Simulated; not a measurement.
Species: Lr47+. Configuration: [Kr] 4d10 4f10. Method: scalar-relativistic Kohn-Sham, PBE, spin-polarised, spherical densities, point nucleus; open shells are filled with parallel spins first (spin-orbit coupling, left out, can overturn this in heavy ions); computed with a radial shooting solver on a logarithmic mesh with Libxc functionals.

Normalised radial functions P(r) = r R(r), r in bohr:

```
   r/bohr * 4s down (the largest magnitude, 2.26, reaches the edge; | marks zero)
0.0008095                             |    *
 0.001046                             |    *
 0.001351                             |     *
 0.001745                             |      *
 0.002236                             |      *
 0.002888                             |       *
 0.003731                             |       *
 0.004781                             |       *
 0.006176                             |      *
 0.007978                             |    *
  0.01031                             |  *
  0.01321                            *|
  0.01706                       *     |
  0.02204                   *         |
  0.02824                 *           |
  0.03648                  *          |
  0.04712                         *   |
  0.06086                             |     *
  0.07799                             |              *
   0.1007                             |                *
   0.1301                             |      *
   0.1668                  *          |
   0.2154   *                         |
   0.2783  *                          |
   0.3595            *                |
   0.4606                      *      |
    0.595                           * |
   0.7686                             *
    0.985                             *
    1.272                             *
```

4s down: eigenvalue -3956.9 eV, 3 radial nodes at r = 0.0123, 0.0531, 0.144 bohr, <r> = 0.259 bohr, 90 % of the charge inside 0.369 bohr.

Timing: the run behind this needed 0.21 s (wall time) on one thread (processor not recorded).
